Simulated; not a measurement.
Species: W V. Configuration: [Xe] 4f14 5d2.

All-electron calculation, scalar-relativistic Kohn-Sham, SOGGA, spin-polarised, spherical densities, finite nucleus; open shells are filled with parallel spins first (spin-orbit coupling, left out, can overturn this in heavy ions); Fermi nuclear charge, rms radius 5.3658 fm. Program: a radial shooting solver on a logarithmic mesh with Libxc functionals.

Energy parts (eV):
part                       energy
total                  -438960.90
kinetic                 483475.89
electron-nucleus      -1082305.93
Hartree                 168471.27
exchange-correlation     -8602.12

Orbitals (lengths in bohr, moments of r in powers of bohr; r(90%) holds 90 % of the orbital's charge):
| orbital | occ. | eigenvalue (eV) | <1/r> | r(90%) |
|---|---|---|---|---|
| 1s down | 1 | -69487.83 | 87.02 | 0.0334 |
| 1s up | 1 | -69487.83 | 87.02 | 0.0334 |
| 2s up | 1 | -12030.67 | 20.35 | 0.120 |
| 2s down | 1 | -12030.56 | 20.35 | 0.120 |
| 2p up | 3 | -10530.96 | 18.45 | 0.113 |
| 2p down | 3 | -10530.87 | 18.45 | 0.113 |
| 3s up | 1 | -2803.943 | 7.535 | 0.295 |
| 3s down | 1 | -2803.909 | 7.535 | 0.295 |
| 3p up | 3 | -2359.614 | 6.959 | 0.301 |
| 3p down | 3 | -2359.575 | 6.959 | 0.301 |
| 3d up | 5 | -1847.519 | 6.576 | 0.283 |
| 3d down | 5 | -1847.444 | 6.576 | 0.283 |
| 4s up | 1 | -612.6459 | 3.203 | 0.646 |
| 4s down | 1 | -612.5468 | 3.203 | 0.646 |
| 4p up | 3 | -466.8265 | 2.911 | 0.695 |
| 4p down | 3 | -466.7321 | 2.910 | 0.695 |
| 4d up | 5 | -281.7921 | 2.589 | 0.767 |
| 4d down | 5 | -281.6760 | 2.590 | 0.767 |
| 5s up | 1 | -122.5260 | 1.259 | 1.52 |
| 5s down | 1 | -121.4138 | 1.266 | 1.51 |
| 5p up | 3 | -86.2161 | 1.069 | 1.78 |
| 5p down | 3 | -84.7371 | 1.077 | 1.77 |
| 4f up | 7 | -76.7189 | 2.086 | 1.01 |
| 4f down | 7 | -76.4597 | 2.092 | 0.998 |
| 5d up | 2 | -44.2399 | 0.7709 | 2.47 |
| 5d down | 0 | -42.3361 | 0.7740 | 2.48 |

The highest occupied level is 5d up at -44.240 eV. Summed over all electrons, <r^2> = 31.15 bohr^2, which gives a Langevin (diamagnetic) susceptibility term of -24.7 x 10^-6 cm^3/mol. For comparison, the ionisation energy in NIST's Atomic Spectra Database is 51.6 eV (semi-empirical). In exact Kohn-Sham theory the highest level is minus the ionisation energy, but local and semilocal functionals leave it too shallow, through self-interaction and a potential that decays too fast; potentials with the right tail come closer. The density falls to 0.001 e/bohr^3 at r = 3.14 bohr. Spin moment in Bohr magnetons: 2.

Run time: the calculation behind this took 0.27 s of wall time on one thread (processor not recorded).
